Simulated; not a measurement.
Results of a calculation; reference values are marked as such.
Se, 34 electrons, occupied as [Ar] 3d10 4s2 4p4. Code: a radial shooting solver on a logarithmic mesh with Libxc functionals. Model: scalar-relativistic Kohn-Sham, SCAN, spin-unpolarised, spherical densities, finite nucleus; meta-GGA in the generalised Kohn-Sham scheme; Fermi nuclear charge, rms radius 4.14 fm.

X-ray form factor f0, the Fourier transform of the density (f0(0) = 34):

sin(theta)/lambda (1/angstrom),f0 (electrons)
0.05,33.285
0.1,31.466
0.15,29.199
0.2,26.980
0.25,25.004
0.3,23.273
0.4,20.290
0.5,17.647
0.6,15.248
0.8,11.370
1,8.823
1.25,7.037
1.5,6.060
2,4.774

The run behind this needed 0.09 s of wall time on one thread (processor not recorded).
